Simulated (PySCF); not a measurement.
NICS in one family of compounds.

Probes without a nucleus sit at each ring's centroid and 1 Å off its mean plane on both sides; NICS is minus the shielding there, NICSzz its component along the normal. Level: GIAO PBE0/pcSseg-1 (PySCF, non-relativistic, gas phase) on the GFN2-xTB geometries, one conformer each. Atom numbers follow the mapped SMILES.

Problem. Order these rings by mean NICS(1)zz, lowest (most negative) first (ppm).
A. ring C4–C5–C6–N7–C8–C9 in `[CH3:1][SiH2:2][P-:3][c:4]1[cH:5][cH:6][n:7][cH:8][cH:9]1` (charge -1)
B. ring C3–C4–C5–C6–C7–C8 in `[PH-:1][CH2:2][c:3]1[cH:4][cH:5][cH:6][cH:7][cH:8]1` (charge -1)
C. ring C2–C3–C4–C5–C6–C7 in `[PH-:1][CH:2]1[CH2:3][CH2:4][CH2:5][CH2:6][CH2:7]1` (charge -1)
D. ring C5–C6–C7–N8–C9–C10 in `[CH3:1][C:2]#[C:3][P-:4][c:5]1[cH:6][cH:7][n:8][cH:9][cH:10]1` (charge -1)
E. ring C2–C3–C4–N5–C6–C7 in `[PH-:1][c:2]1[cH:3][cH:4][n:5][cH:6][cH:7]1` (charge -1)

Solution. B (-18.1), A (-15.8), D (-13.9), E (-10.3), C (3.1).

| SMILES | ring | NICS(0) | NICS(1) | NICS(1)zz | HOMA | rms pucker (Å) | ring atoms with four or more neighbours |
| --- | --- | --- | --- | --- | --- | --- | --- |
| [PH-]Cc1ccccc1 | 6-membered carbocycle; formal bonds all aromatic | -4.8 | -7.6 | -18.1 | 0.99 | 0.00 | 0 |
| C[SiH2][P-]c1ccncc1 | 6-membered ring with N; formal bonds all aromatic | -2.7 | -7.1 | -15.8 | 0.93 | 0.00 | 0 |
| CC#C[P-]c1ccncc1 | 6-membered ring with N; formal bonds all aromatic | -1.9 | -6.4 | -13.9 | 0.91 | 0.00 | 0 |
| [PH-]c1ccncc1 | 6-membered ring with N; formal bonds all aromatic | -0.7 | -5.1 | -10.3 | 0.91 | 0.00 | 0 |
| [PH-]C1CCCCC1 | 6-membered carbocycle; formal bonds all single | -1.9 | -2.5 | 3.1 | – | 0.24 | 6 |

NICS(0) gives another order. The isotropic NICS(1) gives the same order. Over the 4 rings with a HOMA value its correlation coefficient with NICS(1)zz is -0.85. HOMA uses Krygowski's 1993 parameters; it is left out where a ring has a four-coordinate atom, a triple bond, no multiple bond or a kind of bond without parameters. NICS(1) and NICS(1)zz are means over the two faces.

Timing: 5 timed runs behind this (PBE0/pcSseg-1 NMR shielding; inputs of 12 to 19 atoms) needed 16 to 75 s of wall time each (median 42 s), on one thread of Arm Neoverse V1 or Arm Neoverse V2 (where recorded). Some hosts were shared with other jobs.
